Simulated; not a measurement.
Reactions of C5H9N (`CCCCC#N`).

Gas-phase electronic energies from the program, PBE0-D4/def2-TZVP geometries. CBS: MP2 limit from def2 TZ/QZ plus the TZ coupled-cluster correction, frozen cores. This one scheme is used for every species. DFT in def2-TZVPP. B3LYP here is the variant with VWN-RPA as its local correlation; programs differ in this. def2 core potentials past Kr. For In, Se outer-core shells are correlated without core-valence functions, which leaves a few kJ/mol of doubt a bond. Scalar relativity is left out up to krypton. One conformer a species, not always the lowest.

| reaction | B3LYP-D4 (kJ/mol) | PBE-D4 (kJ/mol) |
| --- | --- | --- |
| `CCCCC#N` + H₂ → `CC#N` + `CCC` | -64 | -59 |
| `CCCCC#N` + `CCCC` → `CCCCCCCC#N` + CH₄ | -5 | -5 |
| `CCCCC#N` + H₂O → `CCCCO` + `C#N` | 82 | 85 |
| `CCCCC#N` + `[SeH][InH2]` → `C[Se][InH2]` + `CCCC#N` | 11 | 11 |

Problem. Give the CCSD(T)/CBS values in the same order. (Best estimate.)

Solution. Computed: -57, -7, 85, 14 kJ/mol.

Largest T1 diagnostic: 0.014, for `C#N`.

Wall times of runs on species here: PBE0-D4/def2-TZVP vibrational analysis (12 runs), 0.15 s to 7.5 min each. They ran on 2 to 4 threads of various AMD EPYC, Arm Neoverse and Intel Xeon processors (where recorded), plus one NVIDIA H100 GPU for one of the runs. Some shared hosts and GPUs; development build.
